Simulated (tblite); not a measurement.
Parent: `[CH3:1][SiH2:2][Si:3]([NH2:4])([F:5])[F:6]` with C1–Si2–Si3–N4 -63°, Si2–Si3–N4–H -48° and 163°, CH7F2NSi2.

The geometries are computed with GFN2-xTB (gas phase). One conformer each, not checked by frequencies here.

| coordinate of the parent | value |
| --- | --- |
| C1–Si2 | 1.898 Å |
| Si2–Si3 | 2.284 Å |
| Si3–N4 | 1.709 Å |
| Si3–F5 | 1.616 Å |
| Si3–F6 | 1.607 Å |
| C1–Si2–Si3 | 110.5° |
| Si2–Si3–N4 | 115.3° |
| Si2–Si3–F5 | 110.9° |
| Si2–Si3–F6 | 115.7° |
| N4–Si3–F5 | 112.3° |
| N4–Si3–F6 | 103.0° |
| F5–Si3–F6 | 98.1° |

**Question.** How does the shared frame change in `[CH3:1][CH2:2][Si:3]([NH2:4])([F:5])[F:6]` with C1–C2–Si3–N4 53°, C2–Si3–N4–H -165° and 49°, C2H7F2NSi? Atoms pair as Si3 = Si3, N4 = N4, F5 = F6, F6 = F5 (parent first).

**Answer.** 
```tsv
parent	relative	value in the relative	change
Si3–N4	Si3–N4	1.704 Å	-0.005
Si3–F5	Si3–F6	1.613 Å	-0.003
Si3–F6	Si3–F5	1.602 Å	-0.005
N4–Si3–F5	N4–Si3–F6	114.5°	+2.2
N4–Si3–F6	N4–Si3–F5	105.6°	+2.6
F5–Si3–F6	F6–Si3–F5	100.3°	+2.2
```

Of the parent's bonds, Si3–N4 and Si3–F6 change most and about equally (-0.005 Å). Bonds of the relative outside the shared frame: C1–C2 1.528, C2–Si3 1.884 Å. Point group C1 → C1.

**Question.** How does the shared frame change in `[NH2:1][Si:2]([F:3])([F:4])[SiH2:5][SiH3:6]` with H–N1–Si2–F3 37° and -173°, N1–Si2–Si5–Si6 180°, F2H7NSi3? Atoms pair as Si2 = Si5, Si3 = Si2, N4 = N1, F5 = F4, F6 = F3 (parent first).

**Answer.** 
| parent | relative | value in the relative | change |
| --- | --- | --- | --- |
| Si2–Si3 | Si5–Si2 | 2.285 Å | +0.001 |
| Si3–N4 | Si2–N1 | 1.707 Å | -0.002 |
| Si3–F5 | Si2–F4 | 1.619 Å | +0.003 |
| Si3–F6 | Si2–F3 | 1.607 Å | 0.000 |
| Si2–Si3–N4 | Si5–Si2–N1 | 118.8° | +3.5 |
| Si2–Si3–F5 | Si5–Si2–F4 | 109.3° | -1.6 |
| Si2–Si3–F6 | Si5–Si2–F3 | 113.6° | -2.1 |
| N4–Si3–F5 | N1–Si2–F4 | 112.0° | -0.3 |
| N4–Si3–F6 | N1–Si2–F3 | 103.2° | +0.2 |
| F5–Si3–F6 | F4–Si2–F3 | 97.9° | -0.2 |

No shared bond changes by more than 0.004 Å. Bonds of the relative outside the shared frame: Si5–Si6 2.320 Å. Point group C1 → C1.

**Question.** How does the shared frame change in `[NH2:1][Si:2]([F:3])([F:4])[SiH3:5]` with H–N1–Si2–F3 -170° and 41°, F2H5NSi2? Atoms pair as Si2 = Si5, Si3 = Si2, N4 = N1, F5 = F4, F6 = F3 (parent first).

**Answer.** 
```
    parent    relative  value in the relative  change
   Si2–Si3     Si5–Si2                2.281 Å  -0.003
    Si3–N4      Si2–N1                1.707 Å  -0.002
    Si3–F5      Si2–F4                1.617 Å  +0.001
    Si3–F6      Si2–F3                1.606 Å  -0.001
Si2–Si3–N4  Si5–Si2–N1                 115.1°    -0.2
Si2–Si3–F5  Si5–Si2–F4                 112.1°    +1.2
Si2–Si3–F6  Si5–Si2–F3                 115.0°    -0.7
 N4–Si3–F5   N1–Si2–F4                 111.9°    -0.4
 N4–Si3–F6   N1–Si2–F3                 103.4°    +0.4
 F5–Si3–F6   F4–Si2–F3                  97.8°    -0.3
```

No shared bond changes by more than 0.004 Å.

**Question.** How does the shared frame change in `[CH3:1][SiH2:2][Si:3]([F:4])([F:5])[PH2:6]` with C1–Si2–Si3–F4 -160°, Si2–Si3–P6–H 47° and -46°, CH7F2PSi2? Atoms pair as C1 = C1, Si2 = Si2, Si3 = Si3, F5 = F4, F6 = F5 (parent first).

**Answer.** 
```json
{"parent": "C1–Si2", "relative": "C1–Si2", "value in the relative": "1.900 Å", "change": "+0.002"}
{"parent": "Si2–Si3", "relative": "Si2–Si3", "value in the relative": "2.322 Å", "change": "+0.038"}
{"parent": "Si3–F5", "relative": "Si3–F4", "value in the relative": "1.612 Å", "change": "-0.004"}
{"parent": "Si3–F6", "relative": "Si3–F5", "value in the relative": "1.613 Å", "change": "+0.006"}
{"parent": "C1–Si2–Si3", "relative": "C1–Si2–Si3", "value in the relative": "109.0°", "change": "-1.5"}
{"parent": "Si2–Si3–F5", "relative": "Si2–Si3–F4", "value in the relative": "107.9°", "change": "-3.0"}
{"parent": "Si2–Si3–F6", "relative": "Si2–Si3–F5", "value in the relative": "109.4°", "change": "-6.3"}
{"parent": "F5–Si3–F6", "relative": "F4–Si3–F5", "value in the relative": "98.2°", "change": "+0.1"}
```

Of the parent's bonds, Si2–Si3 changes most (+0.038 Å). Bonds of the relative outside the shared frame: Si3–P6 2.243 Å. Point group C1 → C1.

Run times: 5 timed runs behind this (GFN2-xTB geometry optimisation; inputs of 10 to 13 atoms) took 0.16 to 0.85 s of wall time each (median 0.36 s), on one thread of Arm Neoverse V2. The hosts were shared, so the times are rough.
